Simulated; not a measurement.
Nudged elastic band run: CH$_{7}$B$_{2}$N

input.yaml

```yaml
crystal:
  periodic: [false, false, false]
  atoms:
    - { symbol: B, position_ang: [-0.789379, 1.296508, 0.009543] }
    - { symbol: "N", position_ang: [-0.05941, 0.068766, 0.124797] }
    - { symbol: B, position_ang: [0.128827, -0.564568, 1.399112] }
    - { symbol: C, position_ang: [0.522159, -0.573448, -1.08363] }
    - { symbol: H, position_ang: [-0.925614, 1.806968, -1.083437] }
    - { symbol: H, position_ang: [-1.255944, 1.800746, 1.004591] }
    - { symbol: H, position_ang: [0.756842, -1.602481, 1.455643] }
    - { symbol: H, position_ang: [-0.339123, -0.055612, 2.389973] }
    - { symbol: H, position_ang: [1.623117, -0.660998, -0.990746] }
    - { symbol: H, position_ang: [0.289728, 0.021936, -1.985312] }
    - { symbol: H, position_ang: [0.114096, -1.594817, -1.219933] }
basis:
  gaussian: { orbitals: def2-SVP }
hamiltonian:
  xc: blyp
  dispersion: d4
neb:
  order_check: false
  images: 7
  f_tol: 0.03
  max_iterations: 60
  final_atoms:
    - { symbol: B, position_ang: [-0.27998836, 1.10659843, 0.6547452] }
    - { symbol: "N", position_ang: [-0.28040357, -0.37528081, 0.17972941] }
    - { symbol: B, position_ang: [0.6789927, -0.49159455, 1.42575937] }
    - { symbol: C, position_ang: [0.263969, -0.82191642, -1.13228928] }
    - { symbol: H, position_ang: [0.40830568, 1.84455231, -0.01959324] }
    - { symbol: H, position_ang: [-1.32237926, 1.48292729, 1.14707066] }
    - { symbol: H, position_ang: [0.53034076, 0.85380331, 1.75038898] }
    - { symbol: H, position_ang: [-1.15156199, -0.88083742, 0.39289864] }
    - { symbol: H, position_ang: [1.2266385, -0.31445561, -1.31617093] }
    - { symbol: H, position_ang: [-0.44042945, -0.54442574, -1.93995633] }
    - { symbol: H, position_ang: [0.43181498, -1.9163708, -1.12198147] }
  initial_path:
    images:
      - { positions_ang: [[-0.789379, 1.296508, 0.009543], [-0.05941, 0.068766, 0.124797], [0.128827, -0.564568, 1.399112], [0.522159, -0.573448, -1.08363], [-0.925614, 1.806968, -1.083437], [-1.255944, 1.800746, 1.004591], [0.756842, -1.602481, 1.455643], [-0.339123, -0.055612, 2.389973], [1.623117, -0.660998, -0.990746], [0.289728, 0.021936, -1.985312], [0.114096, -1.594817, -1.219933]] }
      - { positions_ang: [[-0.68132292, 1.30398048, 0.05685568], [-0.15923024, 0.01010311, 0.13518451], [0.13531267, -0.59256968, 1.41089321], [0.48196275, -0.59482682, -1.06298868], [-0.82032828, 1.84468012, -1.02349715], [-1.14768216, 1.84049372, 1.03804662], [0.90527019, -1.3127125, 1.51766215], [-0.52486775, -0.27131276, 2.05591253], [1.55713032, -0.5765694, -0.97911848], [0.17069481, -0.06562567, -1.96698637], [0.14835961, -1.6426406, -1.16136302]] }
      - { positions_ang: [[-0.57326685, 1.31145297, 0.10416835], [-0.25905049, -0.04855978, 0.14557202], [0.14179834, -0.62057135, 1.42267441], [0.4417665, -0.61620565, -1.04234736], [-0.71504255, 1.88239225, -0.9635573], [-1.03942031, 1.88024143, 1.07150225], [1.05369838, -1.022944, 1.57968129], [-0.7106125, -0.48701353, 1.72185206], [1.49114365, -0.49214081, -0.96749096], [0.05166162, -0.15318734, -1.94866073], [0.18262321, -1.6904642, -1.10279303]] }
      - { positions_ang: [[-0.46521077, 1.31892545, 0.15148103], [-0.35887073, -0.10722267, 0.15595954], [0.14828401, -0.64857303, 1.43445562], [0.40157026, -0.63758447, -1.02170604], [-0.60975683, 1.92010437, -0.90361746], [-0.93115847, 1.91998915, 1.10495787], [1.20212657, -0.7331755, 1.64170044], [-0.89635725, -0.70271429, 1.38779159], [1.42515697, -0.40771221, -0.95586344], [-0.06737157, -0.24074901, -1.9303351], [0.21688682, -1.7382878, -1.04422305]] }
      - { positions_ang: [[-0.3571547, 1.32639794, 0.19879371], [-0.45869097, -0.16588556, 0.16634705], [0.15476968, -0.6765747, 1.44623682], [0.36137401, -0.65896329, -1.00106472], [-0.5044711, 1.9578165, -0.84367761], [-0.82289663, 1.95973687, 1.1384135], [1.35055476, -0.443407, 1.70371958], [-1.082102, -0.91841506, 1.05373111], [1.35917029, -0.32328361, -0.94423592], [-0.18640476, -0.32831068, -1.91200946], [0.25115043, -1.7861114, -0.98565306]] }
      - { positions_ang: [[-0.33786311, 1.27144806, 0.31278158], [-0.41411912, -0.21823437, 0.16969264], [0.28582543, -0.63032966, 1.44111746], [0.33702276, -0.69970157, -1.03387086], [-0.27627691, 1.92950045, -0.63765652], [-0.94776729, 1.84053447, 1.14057779], [1.14550126, -0.11910442, 1.71538693], [-1.099467, -0.90902065, 0.888523], [1.32603734, -0.32107661, -1.03721967], [-0.24991093, -0.38233944, -1.91899618], [0.29631657, -1.81867625, -1.01973516]] }
      - { positions_ang: [[-0.31857153, 1.21649818, 0.42676945], [-0.36954727, -0.27058318, 0.17303823], [0.41688119, -0.58408463, 1.4359981], [0.3126715, -0.74043985, -1.066677], [-0.04808271, 1.9011844, -0.43163543], [-1.07263794, 1.72133208, 1.14274208], [0.94044776, 0.20519816, 1.72705428], [-1.116832, -0.89962624, 0.72331488], [1.29290439, -0.31886961, -1.13020343], [-0.3134171, -0.43636821, -1.9259829], [0.34148271, -1.8512411, -1.05381727]] }
      - { positions_ang: [[-0.29927994, 1.16154831, 0.54075733], [-0.32497542, -0.32293199, 0.17638382], [0.54793694, -0.53783959, 1.43087874], [0.28832025, -0.78117814, -1.09948314], [0.18011148, 1.87286836, -0.22561434], [-1.1975086, 1.60212968, 1.14490637], [0.73539426, 0.52950073, 1.73872163], [-1.13419699, -0.89023183, 0.55810676], [1.25977145, -0.31666261, -1.22318718], [-0.37692327, -0.49039697, -1.93296961], [0.38664885, -1.88380595, -1.08789937]] }
      - { positions_ang: [[-0.27998836, 1.10659843, 0.6547452], [-0.28040357, -0.37528081, 0.17972941], [0.6789927, -0.49159455, 1.42575937], [0.263969, -0.82191642, -1.13228928], [0.40830568, 1.84455231, -0.01959324], [-1.32237926, 1.48292729, 1.14707066], [0.53034076, 0.85380331, 1.75038898], [-1.15156199, -0.88083742, 0.39289864], [1.2266385, -0.31445561, -1.31617093], [-0.44042945, -0.54442574, -1.93995633], [0.43181498, -1.9163708, -1.12198147]] }
```

Command:

```bash
$ dft run input.yaml --threads 2 --pin off --max-ram 3072MiB --backend cpu --events-out ev --progress --plain --runs-dir out
```

Output, in part (warnings, iteration lines):

```
NEB end point (image 0): max|allowed force component| = 1.325e-2 eV/Å (the criterion of neb.relax_end_points is 1.000e-2)
NEB end point (image 8): max|allowed force component| = 1.077e-2 eV/Å (the criterion of neb.relax_end_points is 1.000e-2)
NEB iter   1: max|band force component| = 1.337e1 eV/Å  barrier→ = 6.7898 eV  barrier← = 3.3686 eV  Δτ_max = 0.1991 Å  (308 SCF iters)
NEB iter   2: max|band force component| = 3.242e0 eV/Å  barrier→ = 5.5579 eV  barrier← = 2.1367 eV  Δτ_max = 0.1999 Å  (239 SCF iters)
NEB iter   3: max|band force component| = 1.809e0 eV/Å  barrier→ = 5.2014 eV  barrier← = 1.7802 eV  Δτ_max = 0.1912 Å  (224 SCF iters)
NEB iter   4: max|band force component| = 1.084e0 eV/Å  barrier→ = 4.9871 eV  barrier← = 1.5659 eV  Δτ_max = 0.0928 Å  (203 SCF iters)
NEB iter   5: max|band force component| = 6.313e-1 eV/Å  barrier→ = 4.9264 eV  barrier← = 1.5052 eV  CI = image 5  Δτ_max = 0.0859 Å  (205 SCF iters)
NEB iter   6: max|band force component| = 3.448e-1 eV/Å  barrier→ = 4.8630 eV  barrier← = 1.4418 eV  CI = image 5  Δτ_max = 0.1985 Å  (204 SCF iters)
NEB iter   7: max|band force component| = 2.893e-1 eV/Å  barrier→ = 4.8141 eV  barrier← = 1.3930 eV  CI = image 5  Δτ_max = 0.1986 Å  (203 SCF iters)
NEB iter   8: max|band force component| = 3.663e-1 eV/Å  barrier→ = 4.7928 eV  barrier← = 1.3716 eV  CI = image 5  Δτ_max = 0.0786 Å  (206 SCF iters)
NEB iter   9: max|band force component| = 1.700e-1 eV/Å  barrier→ = 4.7868 eV  barrier← = 1.3656 eV  CI = image 5  Δτ_max = 0.1002 Å  (204 SCF iters)
NEB iter  10: max|band force component| = 8.460e-1 eV/Å  barrier→ = 4.7942 eV  barrier← = 1.3730 eV  CI = image 5  Δτ_max = 0.0502 Å  (206 SCF iters)
NEB iter  11: max|band force component| = 2.533e-1 eV/Å  barrier→ = 4.7849 eV  barrier← = 1.3638 eV  CI = image 5  Δτ_max = 0.1003 Å  (202 SCF iters)
NEB iter  12: max|band force component| = 4.389e-1 eV/Å  barrier→ = 4.7823 eV  barrier← = 1.3611 eV  CI = image 5  Δτ_max = 0.0500 Å  (202 SCF iters)
NEB iter  13: max|band force component| = 2.828e-1 eV/Å  barrier→ = 4.7816 eV  barrier← = 1.3604 eV  CI = image 5  Δτ_max = 0.0500 Å  (198 SCF iters)
NEB iter  14: max|band force component| = 1.249e-1 eV/Å  barrier→ = 4.7785 eV  barrier← = 1.3573 eV  CI = image 5  Δτ_max = 0.0909 Å  (202 SCF iters)
NEB iter  15: max|band force component| = 1.765e-1 eV/Å  barrier→ = 4.7686 eV  barrier← = 1.3474 eV  CI = image 5  Δτ_max = 0.0454 Å  (206 SCF iters)
NEB iter  16: max|band force component| = 1.621e-1 eV/Å  barrier→ = 4.7599 eV  barrier← = 1.3387 eV  CI = image 5  Δτ_max = 0.0454 Å  (204 SCF iters)
NEB iter  17: max|band force component| = 1.076e-1 eV/Å  barrier→ = 4.7489 eV  barrier← = 1.3277 eV  CI = image 5  Δτ_max = 0.0909 Å  (201 SCF iters)
NEB iter  18: max|band force component| = 1.760e-1 eV/Å  barrier→ = 4.7198 eV  barrier← = 1.2986 eV  CI = image 5  Δτ_max = 0.0907 Å  (206 SCF iters)
NEB iter  19: max|band force component| = 2.843e-1 eV/Å  barrier→ = 4.6805 eV  barrier← = 1.2593 eV  CI = image 5  Δτ_max = 0.0454 Å  (206 SCF iters)
NEB iter  20: max|band force component| = 3.317e-1 eV/Å  barrier→ = 4.6548 eV  barrier← = 1.2336 eV  CI = image 5  Δτ_max = 0.0908 Å  (209 SCF iters)
NEB iter  21: max|band force component| = 4.008e-1 eV/Å  barrier→ = 4.5912 eV  barrier← = 1.1700 eV  CI = image 5  Δτ_max = 0.1825 Å  (205 SCF iters)
NEB iter  22: max|band force component| = 4.804e-1 eV/Å  barrier→ = 4.4703 eV  barrier← = 1.0491 eV  CI = image 5  Δτ_max = 0.0910 Å  (204 SCF iters)
NEB iter  23: max|band force component| = 7.010e-1 eV/Å  barrier→ = 4.4470 eV  barrier← = 1.0258 eV  CI = image 5  Δτ_max = 0.0455 Å  (207 SCF iters)
NEB iter  24: max|band force component| = 3.509e-1 eV/Å  barrier→ = 4.4056 eV  barrier← = 0.9845 eV  CI = image 5  Δτ_max = 0.0906 Å  (210 SCF iters)
NEB iter  25: max|band force component| = 3.559e-1 eV/Å  barrier→ = 4.3837 eV  barrier← = 0.9625 eV  CI = image 5  Δτ_max = 0.0454 Å  (205 SCF iters)
NEB iter  26: max|band force component| = 1.916e-1 eV/Å  barrier→ = 4.3723 eV  barrier← = 0.9511 eV  CI = image 5  Δτ_max = 0.0458 Å  (208 SCF iters)
NEB iter  27: max|band force component| = 4.220e-1 eV/Å  barrier→ = 4.3557 eV  barrier← = 0.9345 eV  CI = image 5  Δτ_max = 0.0227 Å  (210 SCF iters)
NEB iter  28: max|band force component| = 4.040e-1 eV/Å  barrier→ = 4.3543 eV  barrier← = 0.9331 eV  CI = image 5  Δτ_max = 0.0454 Å  (213 SCF iters)
NEB iter  29: max|band force component| = 3.907e-1 eV/Å  barrier→ = 4.3385 eV  barrier← = 0.9173 eV  CI = image 5  Δτ_max = 0.0908 Å  (209 SCF iters)
NEB iter  30: max|band force component| = 2.672e-1 eV/Å  barrier→ = 4.2975 eV  barrier← = 0.8763 eV  CI = image 5  Δτ_max = 0.0907 Å  (204 SCF iters)
NEB iter  31: max|band force component| = 2.866e-1 eV/Å  barrier→ = 4.2516 eV  barrier← = 0.8304 eV  CI = image 5  Δτ_max = 0.0915 Å  (204 SCF iters)
NEB iter  32: max|band force component| = 3.812e-1 eV/Å  barrier→ = 4.1523 eV  barrier← = 0.7311 eV  CI = image 5  Δτ_max = 0.0914 Å  (207 SCF iters)
NEB iter  33: max|band force component| = 8.771e-1 eV/Å  barrier→ = 3.9972 eV  barrier← = 0.5760 eV  CI = image 5  Δτ_max = 0.0910 Å  (208 SCF iters)
NEB iter  34: max|band force component| = 1.380e0 eV/Å  barrier→ = 3.8091 eV  barrier← = 0.3879 eV  CI = image 5  Δτ_max = 0.0907 Å  (201 SCF iters)
NEB iter  35: max|band force component| = 2.136e0 eV/Å  barrier→ = 3.6410 eV  barrier← = 0.2198 eV  CI = image 6  Δτ_max = 0.1793 Å  (202 SCF iters)
NEB iter  36: max|band force component| = 1.506e0 eV/Å  barrier→ = 3.9795 eV  barrier← = 0.5583 eV  CI = image 6  Δτ_max = 0.1819 Å  (212 SCF iters)
NEB iter  37: max|band force component| = 1.874e0 eV/Å  barrier→ = 3.8789 eV  barrier← = 0.4577 eV  CI = image 6  Δτ_max = 0.0903 Å  (215 SCF iters)
NEB iter  38: max|band force component| = 1.362e0 eV/Å  barrier→ = 3.8101 eV  barrier← = 0.3889 eV  CI = image 6  Δτ_max = 0.0908 Å  (206 SCF iters)
NEB iter  39: max|band force component| = 5.569e-1 eV/Å  barrier→ = 3.7774 eV  barrier← = 0.3562 eV  CI = image 6  Δτ_max = 0.1692 Å  (203 SCF iters)
NEB iter  40: max|band force component| = 3.913e-1 eV/Å  barrier→ = 3.7623 eV  barrier← = 0.3411 eV  CI = image 6  Δτ_max = 0.1491 Å  (202 SCF iters)
NEB iter  41: max|band force component| = 7.629e-1 eV/Å  barrier→ = 3.7642 eV  barrier← = 0.3430 eV  CI = image 6  Δτ_max = 0.0751 Å  (199 SCF iters)
NEB iter  42: max|band force component| = 5.262e-1 eV/Å  barrier→ = 3.7622 eV  barrier← = 0.3410 eV  CI = image 6  Δτ_max = 0.0749 Å  (206 SCF iters)
NEB iter  43: max|band force component| = 3.015e-1 eV/Å  barrier→ = 3.7614 eV  barrier← = 0.3402 eV  CI = image 6  Δτ_max = 0.0749 Å  (205 SCF iters)
NEB iter  44: max|band force component| = 2.531e-1 eV/Å  barrier→ = 3.7614 eV  barrier← = 0.3402 eV  CI = image 6  Δτ_max = 0.0751 Å  (196 SCF iters)
NEB iter  45: max|band force component| = 1.497e-1 eV/Å  barrier→ = 3.7613 eV  barrier← = 0.3401 eV  CI = image 6  Δτ_max = 0.0751 Å  (189 SCF iters)
NEB iter  46: max|band force component| = 1.618e-1 eV/Å  barrier→ = 3.7613 eV  barrier← = 0.3401 eV  CI = image 6  Δτ_max = 0.0375 Å  (189 SCF iters)
NEB iter  47: max|band force component| = 1.785e-1 eV/Å  barrier→ = 3.7613 eV  barrier← = 0.3401 eV  CI = image 6  Δτ_max = 0.0374 Å  (190 SCF iters)
NEB iter  48: max|band force component| = 3.135e-1 eV/Å  barrier→ = 3.7613 eV  barrier← = 0.3401 eV  CI = image 6  Δτ_max = 0.0375 Å  (192 SCF iters)
NEB iter  49: max|band force component| = 2.131e-1 eV/Å  barrier→ = 3.7613 eV  barrier← = 0.3401 eV  CI = image 6  Δτ_max = 0.0751 Å  (194 SCF iters)
NEB iter  50: max|band force component| = 4.778e-1 eV/Å  barrier→ = 3.7613 eV  barrier← = 0.3401 eV  CI = image 6  Δτ_max = 0.1506 Å  (188 SCF iters)
NEB iter  51: max|band force component| = 1.022e0 eV/Å  barrier→ = 3.7613 eV  barrier← = 0.3401 eV  CI = image 6  Δτ_max = 0.1507 Å  (184 SCF iters)
NEB iter  52: max|band force component| = 1.833e0 eV/Å  barrier→ = 3.7613 eV  barrier← = 0.3401 eV  CI = image 6  Δτ_max = 0.1398 Å  (181 SCF iters)
NEB iter  53: max|band force component| = 2.244e0 eV/Å  barrier→ = 3.7613 eV  barrier← = 0.3401 eV  CI = image 6  Δτ_max = 0.2000 Å  (179 SCF iters)
NEB iter  54: max|band force component| = 2.890e0 eV/Å  barrier→ = 3.7613 eV  barrier← = 0.3401 eV  CI = image 6  Δτ_max = 0.2000 Å  (181 SCF iters)
NEB iter  55: max|band force component| = 3.706e0 eV/Å  barrier→ = 3.7613 eV  barrier← = 0.3401 eV  CI = image 6  Δτ_max = 0.2000 Å  (177 SCF iters)
NEB iter  56: max|band force component| = 3.828e0 eV/Å  barrier→ = 3.7613 eV  barrier← = 0.3401 eV  CI = image 6  Δτ_max = 0.1976 Å  (179 SCF iters)
NEB iter  57: max|band force component| = 4.073e0 eV/Å  barrier→ = 3.7613 eV  barrier← = 0.3401 eV  CI = image 6  Δτ_max = 0.2000 Å  (175 SCF iters)
NEB iter  58: max|band force component| = 4.586e0 eV/Å  barrier→ = 3.7613 eV  barrier← = 0.3401 eV  CI = image 6  Δτ_max = 0.1987 Å  (175 SCF iters)
NEB iter  59: max|band force component| = 4.281e0 eV/Å  barrier→ = 3.7613 eV  barrier← = 0.3401 eV  CI = image 6  Δτ_max = 0.1515 Å  (174 SCF iters)
NEB iter  60: max|band force component| = 3.842e0 eV/Å  barrier→ = 3.7613 eV  barrier← = 0.3401 eV  CI = image 6  Δτ_max = 0.1838 Å  (173 SCF iters)
Error: NEB band did not converge after 60 iterations: max|band force component| = 3.84e0 eV/Å (threshold 3.0e-2); raise `neb.max_iterations` in a new run, which can start from the last band evaluated (`neb.initial_path`, with `crystal.atoms` and `neb.final_atoms` set to its first and last images), …
```

It did not converge within its limit. The band didn't meet its force threshold, so its energies are provisional: the largest band force was still 3.84 eV/Å, and over the last iterations the top stayed at 3.76 eV. Neighbouring images lie up to 1.9 Å apart, so the band is torn or far too coarse. The orbitals stay closed-shell, which can raise the energy where a bond breaks towards radicals; this wasn't checked here.

Final band (atoms are numbered from 1 in the order of the input):

```json
{"image": "0", "path coordinate (Å)": "0.00", "energy (eV)": "0.00", "B3–H8 (Å)": "1.21", "N2–H8 (Å)": "2.29"}
{"image": "1", "path coordinate (Å)": "0.68", "energy (eV)": "0.72", "B3–H8 (Å)": "1.18", "N2–H8 (Å)": "2.26"}
{"image": "2", "path coordinate (Å)": "2.38", "energy (eV)": "0.19", "B3–H8 (Å)": "1.21", "N2–H8 (Å)": "2.25"}
{"image": "3", "path coordinate (Å)": "4.32", "energy (eV)": "0.52", "B3–H8 (Å)": "1.20", "N2–H8 (Å)": "2.30"}
{"image": "4", "path coordinate (Å)": "6.25", "energy (eV)": "1.75", "B3–H8 (Å)": "1.22", "N2–H8 (Å)": "2.10"}
{"image": "5", "path coordinate (Å)": "8.19", "energy (eV)": "1.88", "B3–H8 (Å)": "2.36", "N2–H8 (Å)": "1.03"}
{"image": "6", "path coordinate (Å)": "10.12", "energy (eV)": "3.76", "B3–H8 (Å)": "2.23", "N2–H8 (Å)": "1.02"}
{"image": "7", "path coordinate (Å)": "11.12", "energy (eV)": "3.54", "B3–H8 (Å)": "2.21", "N2–H8 (Å)": "1.02"}
{"image": "8", "path coordinate (Å)": "12.13", "energy (eV)": "3.42", "B3–H8 (Å)": "2.14", "N2–H8 (Å)": "1.03"}
```

Time of the run: 6.7 min on 2 threads of AMD EPYC 7B13 (Zen 3), on a shared host, peak memory 0.14 GiB.
